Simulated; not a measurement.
Consider the formal hydrolysis of the Si–Al bond: `[CH3][AlH][SiH](O)F` + H₂O → `O[SiH](O)F` + `[CH3][AlH2]`.

Program: an electronic-structure code. Geometries: PBE0-D4/def2-TZVP. ΔE: electronic, gas phase. CCSD(T)/CBS is the MP2 limit (def2-TZVPP, def2-QZVPP) plus CCSD(T) − MP2 in def2-TZVPP, frozen cores. This one scheme is used for every species. Functionals use def2-TZVPP. One conformer a species, not always the lowest.

`[CH3][AlH][SiH](O)F`:

```xyz
11

C     0.952   -0.863   -1.543
Al   -0.465    0.376   -1.012
Si   -0.924    0.691    1.407
O     0.427    0.568    2.342
F    -1.969   -0.465    1.831
H     0.915   -1.119   -2.605
H     0.923   -1.793   -0.967
H     1.932   -0.409   -1.352
H    -1.289    1.189   -2.104
H    -1.534    1.974    1.846
H     1.035   -0.149    2.157
```

H₂O:

```xyz
3

O    -0.237    0.304    0.054
H     0.369   -0.085    0.689
H    -0.133   -0.220   -0.743
```

`O[SiH](O)F`:

Cartesian coordinates in Å:
```
O -0.699 0.885 -0.760
Si -0.010 -0.049 0.385
O 0.258 -1.519 -0.237
F 1.346 0.658 0.838
H -0.632 1.837 -0.675
H -0.826 -0.224 1.593
H 0.563 -1.586 -1.144
```

`[CH3][AlH2]`:

```xyz
7

C     0.199   -0.788    0.374
Al   -0.206    0.940   -0.433
H     0.412   -0.713    1.444
H    -0.667   -1.453    0.271
H     1.039   -1.292   -0.113
H    -0.856    2.106    0.432
H     0.079    1.200   -1.975
```

Is it downhill or uphill in electronic energy at CCSD(T)/CBS, and by how much? (Estimate.)

Computed: Downhill: ΔE = -136.1 kJ/mol.

What do these levels give: r2SCAN, r2SCAN0, CAM-B3LYP, HF/def2-TZVPP, CCSD(T)/def2-TZVPP, HF/def2-QZVPP? (Best estimate.)

The calculation gave: r2SCAN -139.7, r2SCAN0 -143.8, CAM-B3LYP -148.3, HF/def2-TZVPP -165.1, CCSD(T)/def2-TZVPP -139.6, HF/def2-QZVPP -165.8 kJ/mol.

Largest T1 diagnostic among the species: 0.012.

From PBE to PBE0 (25 % exact exchange), in def2-TZVPP and without D4, ΔE moves by −10.3 kJ/mol. In def2-TZVPP, CCSD(T) changes the Hartree–Fock value by +25.5 kJ/mol (the triples alone add +3.4 kJ/mol) and MP2 changes it by +18.2 kJ/mol.

Wall times of runs on species here (3 to 11 atoms): PBE0-D4/def2-TZVPP single point (4 runs), 0.2 to 2.4 s each on 2 to 4 threads; CCSD(T)/def2-QZVPP single point (3 runs), 1.4 s to 6.2 min each on 2 threads, plus one NVIDIA H100 GPU for one of the runs; PBE0-D4/def2-TZVP relaxation (4 runs), 0.8 s to 2.3 min each on 2 to 4 threads; PBE0-D4/def2-TZVP vibrational analysis (4 runs), 0.8 s to 1.8 min each on 2 to 4 threads. The processor was Arm Neoverse V2 (where recorded). Some hosts and some GPUs were shared, and the program was a development build.
